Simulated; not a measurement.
Values are calculated unless marked as measured or tabulated.
Kinetic energies: the exact non-interacting value of the Kohn-Sham orbitals and orbital-free approximations, as 100 (|E| - |E exact|)/|E exact|, negative where the magnitude is too small. Species: Be [He] 2s2; Lr2+ [Rn] 5f14 7s1; B2+ [He] 2s1; Mg2+ [Ne]; Ru3+ [Kr] 4d5. Level of theory: non-relativistic Kohn-Sham, exchange-only LDA, spin-polarised, spherical densities, point nucleus (a radial shooting solver on a logarithmic mesh with Libxc functionals). Every spin shell is full or empty, so the densities are truly spherical. Functionals are evaluated on that one density, not self-consistently.

functional            Be     Lr2+      B2+     Mg2+     Ru3+
exact (hartree)  14.2233  33539.8  22.9460  197.471  4433.12
Thomas-Fermi      -10.24    -4.24    -9.99    -7.94    -5.50
von Weizsacker     -6.44   -67.51    -4.99   -33.51   -56.64
TF + vW/9          +0.15    -0.63    +0.56    -0.55    -0.68
TF + vW/5          +8.47    +2.25    +9.01    +5.36    +3.18
LC94               +0.11    +0.04    +0.37    +0.06    +0.07
Pearson            -4.17    -0.76    -3.95    -2.01    -0.96
DePristo-Kress     -1.36    -0.20    -0.12    -0.04    -0.07
Ernzerhof          +2.25    -0.45    +3.35    +0.29    -0.38

Time and hardware: 5 timed runs behind this took 0.18 to 0.74 s of wall time each (median 0.22 s), on one thread (processor not recorded).
